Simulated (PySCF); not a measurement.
CH6BFO, neutral, multiplicity 1. Atoms are numbered in the order given.

```xyz
10

B     -1.1512    -0.0179    -0.1066
H     -1.3997    -0.4393     1.0160
H     -1.7642    -0.4975    -1.0465
F     -0.8844     1.3231    -0.1690
C      1.4068    -0.4321     0.5776
O      0.3994    -0.7006    -0.4097
H      1.1355    -0.8807     1.5459
H      1.4431     0.6584     0.6777
H      2.3772    -0.8100     0.2256
H      0.2881    -1.6523    -0.5525
```
Charge 0, spin multiplicity 1.

Geometry: B3LYP-D3(BJ)/def2-SVP.

Calculation: PySCF with PBE0/def2-TZVP.

Computed frontier levels, gap, dipole moment and polarisability:
```yaml
highest_occupied_level: -7.75 eV
lowest_empty_level: 0.13 eV
orbital_gap: 7.89 eV
dipole_moment: 4.92 D
quadrupole, principal values (traceless, Buckingham form, about the centre of nuclear charge): -3.40, 0.23, 3.18 D·Å
mean_static_polarisability: 35.8 bohr³ (5.30 Å³)
polarisability_principal_values: 32.9, 34.3, 40.2 bohr³
```
